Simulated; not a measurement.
No59+, 43 electrons, occupied as [Kr] 4d7.

All-electron calculation, Dirac Kohn-Sham, PBE, spin-unpolarised, spherical densities, finite nucleus; open shells fill j = l - 1/2 first; Fermi nuclear charge, rms radius 5.9 fm (estimated from 0.836 A^(1/3) + 0.57 fm). Program: a radial shooting solver on a logarithmic mesh with Libxc functionals.

Energy parts (eV):
| part | energy |
|---|---|
| total | -926502.50 |
| kinetic | 1231531.64 |
| electron-nucleus | -2321857.66 |
| Hartree | 175921.24 |
| exchange-correlation | -12097.72 |

Orbitals (lengths in bohr, moments of r in powers of bohr):
orbital  occ.  eigenvalue (eV)       <r^4>  small-component weight
1s1/2       2        -152765.4   1.109e-07                1.63e-01
2s1/2       2        -32367.05  0.00001415                3.93e-02
2p1/2       2        -31483.33   7.767e-06                3.96e-02
2p3/2       4        -24994.00  0.00001792                3.18e-02
3s1/2       2        -10783.10   0.0004834                1.39e-02
3p1/2       2        -10377.42   0.0003986                1.39e-02
3p3/2       4        -8807.986   0.0007132                1.17e-02
3d3/2       4        -8186.102   0.0004338                1.15e-02
3d5/2       6        -7887.437   0.0005071                1.10e-02
4s1/2       2        -4917.680    0.007321                6.06e-03
4p1/2       2        -4732.003    0.006984                5.98e-03
4p3/2       4        -4217.391     0.01084                5.23e-03
4d3/2       4        -3936.851    0.009540                5.04e-03
4d5/2       3        -3838.242     0.01062                4.87e-03
5s1/2       0        -2788.153     0.06172                3.21e-03
5p1/2       0        -2697.836     0.06229                3.16e-03
5p3/2       0        -2476.933     0.08731                2.86e-03

The highest occupied level is 4d5/2 at -3838.2 eV. The density falls to 0.001 e/bohr^3 at r = 0.77 bohr. The electron density at the nucleus is 1.448e+07 e/bohr^3. Summed over all electrons, <r^2> = 1.556 bohr^2, which gives a Langevin (diamagnetic) susceptibility term of -1.23 x 10^-6 cm^3/mol.

Cost: the calculation behind this took 0.12 s (wall time) on one thread (processor not recorded).
